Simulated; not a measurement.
Ionisation ladder of francium, from Fr66+ to Fr86+. Each ion is in the ground configuration listed by NIST, and IE = E(next ion) - E(this ion), with E = 0 for the bare nucleus. Calculated with a radial shooting solver on a logarithmic mesh with Libxc functionals: scalar-relativistic Kohn-Sham, r2SCAN, spin-polarised, spherical densities, finite nucleus; open shells are filled with parallel spins first (spin-orbit coupling, left out, can overturn this in heavy ions); meta-GGA in the generalised Kohn-Sham scheme; Fermi nuclear charge, rms radius 5.6951 fm.

| species | configuration | IE, Delta-SCF (eV) | -e(HOMO) (eV) | HOMO | <r> HOMO (bohr) | IE, NIST (eV) | kind | error (eV) |
|---|---|---|---|---|---|---|---|---|
| Fr66+ | [Ar] 3d3 | 7601.0 | 7523.2 | 3d up | 0.137 | 7670 | theory | -69.0 |
| Fr67+ | [Ar] 3d2 | 7764.7 | 7686.9 | 3d up | 0.136 | 7850 | theory | -85.3 |
| Fr68+ | [Ar] 3d1 | 7928.6 | 7850.8 | 3d up | 0.136 | 8020 | theory | -91.4 |
| Fr69+ | [Ar] | 8720.2 | 8653.8 | 3p | 0.152 | 8500 | theory | +220.2 |
| Fr70+ | [Ne] 3s2 3p5 | 8863.4 | 8797.5 | 3p down | 0.151 | 8640 | theory | +223.4 |
| Fr71+ | [Ne] 3s2 3p4 | 9003.1 | 8939.5 | 3p down | 0.150 | 8800 | theory | +203.1 |
| Fr72+ | [Ne] 3s2 3p3 | 9204.1 | 9135.4 | 3p up | 0.150 | 8950 | theory | +254.1 |
| Fr73+ | [Ne] 3s2 3p2 | 9350.1 | 9282.0 | 3p up | 0.149 | 9890 | theory | -539.9 |
| Fr74+ | [Ne] 3s2 3p1 | 9492.7 | 9426.7 | 3p up | 0.149 | 10070 | theory | -577.3 |
| Fr75+ | [Ne] 3s2 | 10444.1 | 10391.8 | 3s | 0.148 | 10420 | theory | +24.1 |
| Fr76+ | [Ne] 3s1 | 10609.1 | 10556.1 | 3s up | 0.148 | 10590 | theory | +19.1 |
| Fr77+ | [Ne] | 23178 | 22993 | 2p | 0.0561 | 22330 | theory | +847.7 |
| Fr78+ | [He] 2s2 2p5 | 23567 | 23385 | 2p down | 0.0559 | 22730 | theory | +836.8 |
| Fr79+ | [He] 2s2 2p4 | 23945 | 23769 | 2p down | 0.0556 | 23170 | theory | +774.6 |
| Fr80+ | [He] 2s2 2p3 | 24505 | 24312 | 2p up | 0.0552 | 23570 | theory | +934.6 |
| Fr81+ | [He] 2s2 2p2 | 24904 | 24714 | 2p up | 0.0549 | 27060 | theory | -2156.2 |
| Fr82+ | [He] 2s2 2p1 | 25291 | 25108 | 2p up | 0.0547 | 27590 | theory | -2298.6 |
| Fr83+ | [He] 2s2 | 28333 | 28201 | 2s | 0.0600 | 28260 | theory | +72.9 |
| Fr84+ | [He] 2s1 | 28750 | 28615 | 2s up | 0.0598 | 28683.4 | theory | +66.7 |
| Fr85+ | [He] | 114326 | 113747 | 1s | 0.0147 | 113821.9 | theory | +504.3 |
| Fr86+ | 1s1 | 116098 | 115513 | 1s up | 0.0146 | 115858 | theory | +240.3 |

Reference values: NIST Atomic Spectra Database (exp. = measured, semi-emp. = semi-empirical, theory = theoretical value adopted there). Errors are taken from the NIST values before rounding. The ionisation energy per charge of the ion left behind rises most, in proportion, at Fr85+ ([He]), from 338.24 to 1329.4 eV. Open shells are spherical and high-spin; term and fine-structure splittings are not resolved. Spin-orbit splitting is averaged out at the scalar-relativistic level.

Cost: 21 timed runs behind this needed 0.03 to 0.13 s of wall time each (median 0.08 s), on one thread (processor not recorded).
